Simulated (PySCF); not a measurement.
Gas-phase reaction: BrF + CF4 = CF3Br + F2

Computed with PySCF (xtb for GFN2) and rigid-rotor harmonic-oscillator thermochemistry at 1 bar. † marks an energy on the PBE0/def2-TZVP geometry and frequencies; other levels use their own. 6-31G* has spherical d functions here. All species are closed-shell singlets. B3LYP is the form with VWN-RPA correlation. Br: all electrons, no relativistic terms.

r2SCAN/def2-TZVP† gives ΔH°(298 K) = 331 kJ.

Question: What do B3LYP/6-31G*, GFN2-xTB, PBE/def2-TZVP† give?

Answer: B3LYP/6-31G*: 331 kJ; GFN2-xTB: 297 kJ; PBE/def2-TZVP†: 318 kJ. For scale, ΔH°(298 K) is 331 kJ at this level, 342 kJ at ωB97M-V/def2-TZVP†, and runs from 297 to 397 kJ over the 20 levels computed.
